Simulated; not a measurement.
Calculated with an electronic-structure code (gas phase, PBE0-D4/def2-TZVP geometries, no zero-point term in ΔE). CBS: MP2 limit from def2 TZ/QZ plus the TZ coupled-cluster correction, frozen cores. This one scheme is used for every species. DFT in def2-TZVPP. One conformer a species, not always the lowest.

Consider the formal exchange of groups at the Si–C bond: `[SiH3]C=C([SiH3])[SiH3]` + `CC(C)=N` → `CC(=N)C[SiH3]` + `[SiH3]/C=C/[SiH3]`.

(1) Is it downhill or uphill in electronic energy at CCSD(T)/CBS, and by how much? (Estimate.)

(2) What do these levels give: PBE-D4, r2SCAN-D4, ωB97M-V, SCS-MP2/def2-TZVPP, MP2/CBS(def2), CCSD/CBS(def2)? (An estimate is asked.)

Largest T1 diagnostic among the species: 0.013.

Results:

(1) Computed: Downhill: ΔE = -0.7 kcal/mol.

(2) The calculation gave: PBE-D4 -0.2, r2SCAN-D4 -0.9, ωB97M-V -1.1, SCS-MP2/def2-TZVPP -1.0, MP2/CBS(def2) -0.7, CCSD/CBS(def2) -1.1 kcal/mol.

In def2-TZVPP, CCSD(T) changes the Hartree–Fock value by +1.8 kcal/mol (the triples alone add +0.4 kcal/mol) and MP2 changes it by +1.8 kcal/mol. The D4 term adds +1.4 kcal/mol with B3LYP and +0.8 kcal/mol with PBE0; it sums over pairs of atoms, weighted by their polarisabilities, and B3LYP, whose exchange is more repulsive, gets the larger term.

B3LYP here is the variant with VWN-RPA as its local correlation; programs differ in this.

Wall times of runs on species here: PBE0-D4/def2-TZVP vibrational analysis (2 runs), 58 s to 4.8 min each. They ran on 2 threads of AMD EPYC 7R13 or Intel Xeon at 2.5 GHz, plus one NVIDIA H100 GPU for one of the runs. Shared hosts and GPUs; development build.
